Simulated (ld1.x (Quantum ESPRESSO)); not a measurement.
**Scattering properties, TM semilocal potential for astatine**

| Property | Result |
| --- | --- |
| Element | At (Z = 85) |
| Generator | ld1.x (Quantum ESPRESSO) 7.5 |
| Type | norm-conserving Troullier–Martins (semilocal form) |
| Functional | PBE |
| Relativity | scalar-relativistic |
| Frozen core | [Xe] 4f14 5d10 |
| Valence charge | 7 |
| Reference configuration | 6s2 6p3 (charge +2) |
| Partial waves | 6s (bound): rc 1.40 bohr; 6p (bound): rc 2.15 bohr |
| Local potential | the p channel |
| Core correction | Bessel-smoothed model core, default radius (core density twice the valence density) |

The phase is arctan(r·u′/u) with u = r·R(r), unwrapped; energies in Ry, scanned from -5 to 5 Ry. A pole is an energy at which the radial function vanishes at the test radius. The pseudo phase is shifted by a multiple of π to meet the all-electron one at the reference energy, and phase errors are pseudo minus all-electron; the curves can meet again beyond the range given. Levels narrower than the energy grid can be missing from the lists of poles.

| channel | radius (bohr) | reference energy (Ry) | poles, all-electron | poles, pseudo | unbroken range about the reference energy with phases within 0.05 rad | phase error 1 Ry above the reference energy (rad) |
| --- | --- | --- | --- | --- | --- | --- |
| s | 2.34 | -2.74 | -1.27 | -1.40, 1.14 | below -0.7 | -0.009 |
| p | 2.34 | -1.70 | 0.94 | 0.80 | below 2.8 | -0.004 |

Phases in the s channel:

```tsv
E (Ry)	all-electron	pseudo
-5.00	1.222	1.218
-4.74	1.185	1.180
-4.48	1.135	1.129
-4.22	1.062	1.054
-3.96	0.948	0.938
-3.70	0.750	0.737
-3.44	0.372	0.357
-3.18	-0.258	-0.267
-2.92	-0.826	-0.827
-2.66	-1.137	-1.138
-2.40	-1.305	-1.307
-2.14	-1.406	-1.410
-1.88	-1.473	-1.480
-1.62	-1.522	-1.533
-1.36	-1.560	-1.577
-1.10	-1.591	-1.615
-0.84	-1.617	-1.654
-0.58	-1.641	-1.699
-0.32	-1.662	-1.761
-0.06	-1.683	-1.884
0.20	-1.704	-2.407
0.46	-1.725	-4.255
0.72	-1.747	-4.582
0.98	-1.771	-4.679
1.24	-1.798	-4.730
1.50	-1.828	-4.765
1.76	-1.864	-4.793
2.02	-1.909	-4.818
2.28	-1.965	-4.841
2.54	-2.039	-4.864
2.80	-2.143	-4.889
3.06	-2.294	-4.915
3.32	-2.525	-4.944
3.58	-2.870	-4.979
3.84	-3.303	-5.020
4.10	-3.696	-5.071
4.36	-3.972	-5.138
4.62	-4.152	-5.229
4.88	-4.272	-5.360
```

Time and hardware: the calculation behind this took 1.2 s (wall time) on one thread (processor not recorded).
